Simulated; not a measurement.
Born–Oppenheimer molecular dynamics of FGe2H5 (8 atoms, charge 0, multiplicity 1). It starts at the highest image of a converged band. Of that band: The profile has 2 maxima (images 4, 6) with wells between them (image 5): this band takes more than one step, which may be the mechanism or a detour left from its start path. A vibrational analysis at the climbing image gives one clearly imaginary mode, 1302i cm⁻¹: a first-order saddle point.

Computed with RKS PBE0/def2-SVP.

```json
{
  "ensemble": "NVE (velocity Verlet)",
  "time step": "0.5 fs",
  "steps asked": "200",
  "starting velocities drawn for": "100 K",
  "seed": "6113"
}
```

Frames 5 fs apart, positions in Å.

Velocities at 0.0 fs (Å/ps):

```
Ge 0.03 0.12 -0.51
F 0.17 0.93 2.63
H -16.96 -7.63 -7.59
Ge -0.17 0.10 0.20
H -3.84 -8.96 -3.73
H 18.22 -5.17 1.82
H 0.73 -2.53 -1.44
H 8.55 -8.91 -16.61
```

```xyz
8
Properties=species:S:1:pos:R:3 time_fs=0.0 energy_less_start_eV=0.000 T=100
Ge 0.467 0.104 -0.374
F 0.296 -0.212 1.632
H 1.374 -0.077 0.985
Ge -1.031 1.987 -0.806
H -2.454 1.675 -0.307
H -0.511 3.256 -0.110
H -1.080 2.240 -2.326
H -0.268 -1.138 -0.959
8
Properties=species:S:1:pos:R:3 time_fs=5.0 energy_less_start_eV=0.035 T=55
Ge 0.467 0.104 -0.378
F 0.297 -0.208 1.645
H 1.315 -0.116 0.974
Ge -1.032 1.988 -0.805
H -2.462 1.639 -0.326
H -0.430 3.226 -0.104
H -1.076 2.229 -2.330
H -0.219 -1.163 -1.030
8
Properties=species:S:1:pos:R:3 time_fs=10.0 energy_less_start_eV=0.020 T=74
Ge 0.466 0.104 -0.383
F 0.296 -0.205 1.659
H 1.323 -0.149 1.062
Ge -1.033 1.988 -0.804
H -2.446 1.638 -0.337
H -0.394 3.189 -0.104
H -1.069 2.226 -2.324
H -0.171 -1.135 -1.059
8
Properties=species:S:1:pos:R:3 time_fs=15.0 energy_less_start_eV=-0.177 T=328
Ge 0.467 0.105 -0.390
F 0.299 -0.204 1.674
H 1.226 -0.162 1.242
Ge -1.033 1.986 -0.804
H -2.459 1.676 -0.318
H -0.401 3.189 -0.091
H -1.061 2.238 -2.324
H -0.192 -1.133 -1.068
8
Properties=species:S:1:pos:R:3 time_fs=20.0 energy_less_start_eV=-0.391 T=602
Ge 0.471 0.106 -0.402
F 0.296 -0.207 1.699
H 1.229 -0.163 1.506
Ge -1.033 1.984 -0.803
H -2.489 1.763 -0.292
H -0.444 3.220 -0.074
H -1.054 2.265 -2.324
H -0.316 -1.146 -1.042
8
Properties=species:S:1:pos:R:3 time_fs=25.0 energy_less_start_eV=-0.553 T=809
Ge 0.478 0.107 -0.418
F 0.289 -0.213 1.738
H 1.241 -0.168 1.778
Ge -1.035 1.982 -0.802
H -2.491 1.880 -0.297
H -0.506 3.243 -0.080
H -1.051 2.297 -2.314
H -0.479 -1.072 -0.931
8
Properties=species:S:1:pos:R:3 time_fs=30.0 energy_less_start_eV=-0.556 T=816
Ge 0.487 0.106 -0.438
F 0.280 -0.221 1.781
H 1.211 -0.178 2.098
Ge -1.038 1.980 -0.800
H -2.508 1.973 -0.329
H -0.542 3.271 -0.105
H -1.048 2.321 -2.309
H -0.655 -0.943 -0.754
8
Properties=species:S:1:pos:R:3 time_fs=35.0 energy_less_start_eV=-0.490 T=733
Ge 0.497 0.104 -0.460
F 0.278 -0.227 1.834
H 1.015 -0.194 2.299
Ge -1.043 1.982 -0.796
H -2.546 2.001 -0.380
H -0.531 3.307 -0.140
H -1.037 2.321 -2.316
H -0.827 -0.831 -0.552
8
Properties=species:S:1:pos:R:3 time_fs=40.0 energy_less_start_eV=-0.370 T=578
Ge 0.507 0.101 -0.482
F 0.266 -0.233 1.883
H 0.978 -0.198 2.593
Ge -1.048 1.986 -0.792
H -2.551 1.958 -0.440
H -0.504 3.315 -0.192
H -1.016 2.285 -2.320
H -0.889 -0.729 -0.356
8
Properties=species:S:1:pos:R:3 time_fs=45.0 energy_less_start_eV=-0.430 T=650
Ge 0.514 0.096 -0.504
F 0.262 -0.237 1.944
H 0.767 -0.197 2.678
Ge -1.053 1.994 -0.788
H -2.551 1.870 -0.473
H -0.489 3.318 -0.237
H -0.990 2.219 -2.329
H -0.829 -0.672 -0.204
8
Properties=species:S:1:pos:R:3 time_fs=50.0 energy_less_start_eV=-0.438 T=660
Ge 0.521 0.091 -0.525
F 0.253 -0.240 2.001
H 0.676 -0.178 2.835
Ge -1.057 2.002 -0.785
H -2.560 1.777 -0.463
H -0.505 3.350 -0.255
H -0.974 2.140 -2.341
H -0.761 -0.738 -0.109
8
Properties=species:S:1:pos:R:3 time_fs=55.0 energy_less_start_eV=-0.353 T=554
Ge 0.527 0.086 -0.545
F 0.244 -0.243 2.059
H 0.580 -0.136 2.975
Ge -1.060 2.011 -0.783
H -2.532 1.724 -0.426
H -0.574 3.382 -0.259
H -0.982 2.073 -2.340
H -0.691 -0.886 -0.091
```

Of the whole run (100 fs, mean temperature of the second half 526 K): The conserved energy stayed within 0.49 meV per atom of its start (net change -0.24 meV per atom), so the integration is sound. The system heated up, since it started high on the potential surface and ran downhill. A run of 0.1 ps of so small a system gives no equilibrium averages. The orbitals stay closed-shell, which can raise the energy where a bond breaks towards radicals; this wasn't checked here.

Run time: 7.6 min on 2 threads of Arm Neoverse V2, on a shared host, peak memory 0.24 GiB.
